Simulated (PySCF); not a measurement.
## Po⁵⁹⁺: ionisation energy

Po⁵⁹⁺ [Ar] 3d7 (4F) → Po⁶⁰⁺ [Ar] 3d6 (5D), as a difference of total energies. All numbers are calculated (PySCF 2.14, scalar relativity by spin-free X2C-1e, in an even-tempered Gaussian basis (17 s from 16 bohr⁻², ratio 2.5; 13 p from 20 bohr⁻², ratio 2.5; 7 d from 20 bohr⁻², ratio 2.5; 4 f from 81 bohr⁻², ratio 2.7; 3 g from 120 bohr⁻², ratio 2.7)). Correlated levels: outer shells: [Ne] frozen; virtual orbitals above 40 to 60 times the deepest correlated orbital energy dropped. The calculations carry no spin-orbit coupling.

```tsv
method	ionisation energy (eV)
UHF	6290.8
LDA	6289.2
PBE	6290.8
PBE0	6291.4
r2SCAN	6293.3
BHandHLYP	6291.9
r2SCANh	6293.3
MP2 (outer shells)	6292.0
SCS-MP2 (outer shells)	6292.2
```

Spin-orbit coupling is strong in these open shells (close to jj coupling). The scalar numbers leave it out and a first-order estimate fails, so it can dominate the gap to the real levels.

Breit and QED terms and the two-electron picture change are absent.

For comparison: 6248 ± 7 eV (theoretical estimate listed by NIST; NIST Atomic Spectra Database, ionization energies).
